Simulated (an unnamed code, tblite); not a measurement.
Spin states of (Me)3Zr-NH-SiH3 (C₃H₁₃NSiZr), each relaxed with PBE-D4/def2-SVP in the unnamed code. Electronic energies in the gas phase.

In the def2 sets Zr takes a core potential; there is no spin–orbit coupling. The xTB rows come from tblite. Correlated methods freeze 9 core orbitals; core or outer-core shells of Zr are correlated, in sets that lack core-valence functions.

Singlet geometry:

```xyz
19

Zr    0.047    0.139    0.480
C     2.209    0.021   -0.050
C    -0.160    0.223    2.698
C    -0.754    2.027   -0.387
N    -0.939   -1.458   -0.341
Si   -0.911   -1.666   -2.083
H     2.457    0.744   -0.861
H     2.543   -0.984   -0.387
H     2.819    0.299    0.841
H    -0.090   -0.788    3.162
H    -1.135    0.665    3.006
H     0.645    0.846    3.151
H    -0.969    2.739    0.445
H     0.012    2.504   -1.041
H    -1.684    1.918   -0.986
H    -1.467   -2.162    0.193
H    -0.274   -2.961   -2.523
H    -2.276   -1.587   -2.720
H    -0.074   -0.520   -2.596
```

Triplet geometry:

```xyz
19

Zr   -0.3391   -0.0230    0.2666
C    -1.8561    0.4358   -1.4740
C    -1.5336    1.0664    1.8027
C     0.8329   -1.3029    1.8587
N     1.3395    0.6570   -0.7304
Si    1.9759   -0.5038   -1.8754
H    -1.5076   -0.1476   -2.3460
H    -1.7907    1.5325   -1.6117
H    -2.8152    0.0873   -1.0446
H    -2.0063    2.0012    1.4264
H    -0.9583    1.3337    2.7170
H    -2.3615    0.3804    2.1197
H     0.0083   -1.7386    2.4551
H     1.4217   -2.0412    1.2840
H     1.4486   -0.5619    2.4042
H     1.8198    1.5602   -0.6404
H     1.9381   -0.0622   -3.3177
H     3.3679   -1.0019   -1.5746
H     1.0156   -1.6714   -1.7195
```

Only these spin states were relaxed.

Second-order perturbation terms are unreliable where d shells bring near-degenerate states, and here MP2/def2-TZVP lies more than 0.4 eV from the median of the functionals without such a term.

Estimate which spin state lies lowest at each of these levels, and by how much: GFN1-xTB; GFN2-xTB; HF/def2-TZVP; PBE-D4/def2-TZVP; r2SCAN-D4/def2-TZVP; PBE0-D4/def2-TZVP; r2SCAN0-D4/def2-TZVP; MP2/def2-TZVP.


| level | triplet − singlet (kJ/mol) | lowest of these |
| --- | --- | --- |
| GFN1-xTB | 266.1 | singlet |
| GFN2-xTB | 263.2 | singlet |
| HF/def2-TZVP | 301.1 | singlet |
| PBE-D4/def2-TZVP | 284.6 | singlet |
| r2SCAN-D4/def2-TZVP | 285.4 | singlet |
| PBE0-D4/def2-TZVP | 304.0 | singlet |
| r2SCAN0-D4/def2-TZVP | 299.0 | singlet |
| MP2/def2-TZVP | 374.7 | singlet |

Change of the triplet − singlet gap on mixing in exact exchange, in kJ/mol: PBE to PBE0 (25 % exact exchange) 19.4; r2SCAN to r2SCAN0 (25 % exact exchange) 13.6. The xTB methods have no spin-polarisation term.

```json
{"state": "singlet", "donor atoms": "4", "mean metal–ligand distance (Å)": "2.183", "range (Å)": "2.05–2.23", "Mulliken spin on the metal (PBE0)": "0"}
{"state": "triplet", "donor atoms": "4", "mean metal–ligand distance (Å)": "2.252", "range (Å)": "2.07–2.36", "Mulliken spin on the metal (PBE0)": "1.04"}
```

⟨S²⟩ at PBE0-D4/def2-TZVP: singlet 0.00 (pure 0.00), triplet 2.01 (pure 2.00).

Timing (inputs of 19 atoms), wall time on Intel Xeon 6975P-C: PBE-D4/def2-TZVP single point in the unnamed code (2 runs), 2.5 to 4.1 s each on 4 threads; MP2/def2-TZVP single point in the unnamed code (2 runs), 3.5 to 7.5 s each on 4 threads; r2SCAN-D4/def2-TZVP single point in the unnamed code (2 runs), 3.4 to 8.5 s each on 4 threads; r2SCAN0-D4/def2-TZVP single point in the unnamed code (2 runs), 4.2 to 12 s each on 4 threads; PBE-D4/def2-SVP relaxation in the unnamed code (2 runs), 25 to 41 s each on 4 threads. Each time covers all that its run computed. The hosts were shared, so the times are rough. The unnamed code was a development build.
